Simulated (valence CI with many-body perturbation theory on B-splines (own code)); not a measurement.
The numbers below are computed, except where a source is named.
**Sensitivity of CI+MBPT for Nd29+**

Method: relativistic CI+MBPT: three valence electrons over a frozen Dirac-Fock core [Ar] 3d10, radial functions for each j: 6 s, 6 p, 5 d, 3 f, 1 g, with the one-electron correlation potential Σ1 (screened to all orders), the two-electron term Σ2, the three-electron term Σ3, Breit, model QED; selected single and double excitations, second order for the rest, scaled by the run's own slope (own B-spline code, finite nucleus).

No measured spectrum was set against this ion. As an estimate, large intervals hold to a few tenths of a per cent, small ones and those within an open d or f shell to about a per cent.

The reference run has the lowest level (4s^2 4p1/2) J=1/2 and an ionisation energy of 1093.37 eV. Its largest variational space holds 2781 state functions.

Levels are named by their leading jj configuration (3d3/2^4 stands for four electrons in 3d with j = 3/2), which in mixed levels can hold well under half, so a name can repeat and another be missing. Letters in brackets count levels of one name in rising energy.

Changed runs:
A. box radius (bohr) 3.8203 → 6.58
B. selection threshold (hartree) 2e-08 → 2e-07; scale of Σ2 1 → 0.5
C. factor on the speed of light 1 → 10; QED terms on → off
D. closed core [Ar] 3d10 → [Ar] 3d10 4s1 (bad on purpose)

Excitation energies of the reference run in cm⁻¹, and shifts in cm⁻¹:

```tsv
Level	Reference	A	B	C
(4s^2 4p3/2) J=3/2	253459	-0.2	-237	-251216
(4s 4p1/2^2) J=1/2	507291	-0.5	-893	-110686
(4s 4p1/2 4p3/2) J=3/2 [a]	695893	-0.7	-2042	-298515
(4s 4p1/2 4p3/2) J=5/2	741041	-0.7	-1337	-342412
(4s 4p1/2 4p3/2) J=3/2 [b]	810164	-0.7	+247	-321257
(4s 4p1/2 4p3/2) J=1/2	837193	-0.7	+2598	
(4s 4p3/2^2) J=5/2	975236	-0.9	-1673	
(4s 4p3/2^2) J=3/2	1090300	-0.9	+2375	-494310
(4s 4p3/2^2) J=1/2	1091210	-0.7	+1093	
(4s^2 4d3/2) J=3/2	1173550	-0.9	+3224	-288470
(4s^2 4d5/2) J=5/2	1214680	-0.9	+2811	-329112
(4p1/2^2 4p3/2) J=3/2	1335210	-1.2	+1186	
Ionisation energy (eV)	1093.37	-0.00033	+0.08	-37.61
```

A blank means that the level has no clear partner in that run.

Run D: It gave no result: the perturbation theory needs a core of closed shells. The program said: "the core must hold closed shells only".

Time and hardware: 4 of the runs behind this took 24 to 26 s of wall time each, on one thread of Arm Neoverse V1. The hosts were shared with other jobs, which can slow a run.
